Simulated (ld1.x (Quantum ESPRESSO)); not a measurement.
Building the ultrasoft potential for dysprosium (Dy) (LDA (PZ), scalar-relativistic).

ld1.x (Quantum ESPRESSO) 7.5 input, shortened:

```
&input
   title='Dy', zed=66., rel=1, dft='PZ', iswitch=3,
   config='[Xe] 4f10 5d1 6s1 6p0'
 /
 &inputp
   pseudotype=3, tm=.true., lloc=-1, rcloc=2.60,
   nlcc=.true., new_core_ps=.true., rcore=0.40,
   which_augfun='PSQ', rmatch_augfun_nc=.true.
 /
8
5S  1  0   2.00   0.00  1.70  1.90  0.0
6S  2  0   1.00   0.00  1.70  1.90  0.0
5P  2  1   6.00   0.00  2.65  2.95  0.0
6P  3  1   0.00   0.00  2.65  2.95  0.0
5D  3  2   1.00   0.00  2.25  2.85  0.0
5D  3  2   0.00   2.20  2.25  2.85  0.0
4F  4  3  10.00   0.00  0.65  0.75  0.0
4F  4  3   0.00   2.95  0.65  0.75  0.0
 &test
   configts(1)='4f10 5s2 5p6 5d1 6s1 6p0'
 /
```

All-electron outer shells of the reference configuration (LDA (PZ), scalar-relativistic, ld1.x):

```tsv
shell	level (eV)	outermost node (bohr)	outermost maximum (bohr)
4p	-290.28	0.28	0.51
4d	-152.14	0.26	0.53
5s	-48.23	0.63	1.16
5p	-24.69	0.67	1.33
6s	-3.71	1.58	3.44
4f	-2.57	–	0.54
6p	-1.19	1.94	5.00
5d	-1.01	0.76	2.22
```

(1) Is a potential produced?

## Answers

(1) No. ld1.x (Quantum ESPRESSO) 7.5 stopped with "find_q: problem finding q": no Bessel wave vectors were found that match the logarithmic derivative at the chosen radius.

Timing: the run behind this lasted 0.18 s of wall time on one thread (processor not recorded).
